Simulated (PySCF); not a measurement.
Computed with PBE-D3(BJ)/def2-TZVP // PBE-D3(BJ)/def2-SVP (PySCF). Gas-phase values, no solvent. 

Reference species: [Ti(CH3)4] (neutral, multiplicity 1).

```
Item                                                           Result
------------------------------------------------------------  -------
mean distance from the central atom to its bonded neighbours  2.070 Å
coordination number                                                 4
```

Changed species: [Ti(CH3)3(H)] (1 of 4 CH3 replaced by H; the reference has 0 of 4 CH3 replaced by H).

Task: Give the shifts of the mean distance from the central atom to its bonded neighbours and coordination number.

Result: the mean distance from the central atom to its bonded neighbours drops by 0.098 Å, to 1.972 Å; the coordination number is nearly the same.
